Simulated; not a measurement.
Reactions of CH₈Sn₂, SMILES `[SnH3][CH2][SnH3]`.

Gas-phase electronic energies from the program, PBE0-D4/def2-TZVP geometries. CCSD(T)/CBS is the MP2 limit (def2-TZVPP, def2-QZVPP) plus CCSD(T) − MP2 in def2-TZVPP, frozen cores. This one scheme is used for every species, atoms too. Double bonds are as drawn, so ΔE can hold a change between cis and trans. DFT in def2-TZVPP. B3LYP here is the variant with VWN-RPA as its local correlation; programs differ in this. Open shells (•) are unrestricted, without spin–orbit coupling. Spin–orbit coupling would lower the free atoms: a little for C; strongly for Sn. def2 core potentials past Kr. For I, Sn outer-core shells are correlated without core-valence functions, so the limit isn't a true one: a few kJ/mol of doubt a bond, and 10 to 20 or more in all where bonds break to atoms. One conformer a species, not always the lowest.

```tsv
reaction	PBE-D4 (kJ/mol)	B3LYP-D4 (kJ/mol)	CCSD(T)/CBS(def2) (kJ/mol)
`[SnH3][CH2][SnH3]` + `[SiH3]S` → `[SiH3][S][SnH3]` + `[CH3][SnH3]`	-86	-87	-81
`[SnH3][CH2][SnH3]` + `N/C=C\F` → `N/C=[CH]/[SnH3]` + `F[CH2][SnH3]`	29	27	34
`[SnH3][CH2][SnH3]` + `CCOBO` → `OB[O][SnH3]` + `CC[CH2][SnH3]`	-70	-74	-76
`[SnH3][CH2][SnH3]` → C• + 8 H• + 2 Sn•	2919	2934	2984
`[SnH3][CH2][SnH3]` + CH₃SH → `C[S][SnH3]` + `[CH3][SnH3]`	-75	-75	-68
`[SnH3][CH2][SnH3]` + H₂O → `O[CH2][SnH3]` + `[SnH4]`	89	90	115
`[SnH3][CH2][SnH3]` + HI → `[SnH3][I]` + `[CH3][SnH3]`	-127	-131	-127
`[SnH3][CH2][SnH3]` + `C=C` → `C=C[CH2][SnH3]` + `[SnH4]`	7	10	24
`[SnH3][CH2][SnH3]` → `[CH2]` (triplet) + `[SnH3][SnH3]`	376	363	382
`[SnH3][CH2][SnH3]` + `NCF` → `N[CH](F)[SnH3]` + `[CH3][SnH3]`	18	21	30
```

Largest T1 diagnostic: 0.014, for `OB[O][SnH3]`.

Wall-clock times of runs on species here (2 to 14 atoms): PBE-D4/def2-TZVPP single point (23 runs), 0.25 to 8 s each; B3LYP-D4/def2-TZVPP single point (23 runs), 0.25 to 14 s each; MP2/def2-QZVPP single point (17 runs), 4.3 to 55 s each; CCSD(T)/def2-TZVPP single point (23 runs), 0.3 s to 6.6 min each. They ran on 2 to 4 threads of various AMD EPYC, Arm Neoverse and Intel Xeon processors (where recorded). Some hosts were shared with other jobs. The program was a development build.
